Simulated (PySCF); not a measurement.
2-methylideneimidazole (C4H4N2), SMILES C=C1N=CC=N1. Atoms are numbered in the order given.

```xyz
10

C      0.0000     0.0000     2.0333
C      0.0000     0.0000     0.6873
N      0.0000    -1.1765    -0.0949
C      0.0000    -0.7394    -1.3149
C      0.0000     0.7394    -1.3149
N      0.0000     1.1765    -0.0949
H      0.0000     0.9456     2.5773
H      0.0000    -0.9456     2.5773
H      0.0000    -1.4014    -2.1854
H      0.0000     1.4014    -2.1854
```

Coordinates come from a B3LYP-D3(BJ)/def2-SVP optimisation.

The numbers are results of PBE/def2-TZVP (PySCF), not measurements.

ESP charges are fitted to the potential on shells at 1.4 to 2.0 van der Waals radii. Atomic charges (e):

```tsv
atom	meta-Löwdin	Mulliken	Löwdin	IAO	ESP fit
C1	-0.19	-0.21	-0.07	-0.24	-0.59
C2	0.17	0.12	-0.34	0.20	0.89
N3	-0.26	-0.16	…	-0.29	-0.61
C4	-0.02	-0.06	…	-0.04	0.14
C5	-0.02	-0.06	…	-0.04	0.14
N6	-0.26	-0.16	…	-0.29	-0.61
H7	0.15	0.15	0.14	0.18	0.23
H8	0.15	0.15	0.14	0.18	0.23
H9	0.13	0.12	…	0.16	0.10
H10	0.13	0.12	…	0.16	0.10
```

Task: Some entries are withheld; supply them. (Estimate from the structure and the level; the computed values follow.)

Result: 
- N3, Löwdin: 0.15
- C4, Löwdin: -0.22
- C5, Löwdin: -0.22
- N6, Löwdin: 0.15
- H9, Löwdin: 0.13
- H10, Löwdin: 0.13

Task: Give the Mayer and Wiberg (Löwdin basis) orders of the bonds. (An estimate is asked for; the answer gives what the named calculation found.)

Result: 
```csv
bond,Mayer,Wiberg
C1–C2,1.66,1.91
C2–N3,1.20,1.39
N3–C4,1.80,2.06
C4–C5,1.10,1.28
C2–N6,1.20,1.39
C5–N6,1.80,2.06
C1–H7,0.95,0.88
C1–H8,0.95,0.88
C4–H9,0.94,0.87
C5–H10,0.94,0.87
```
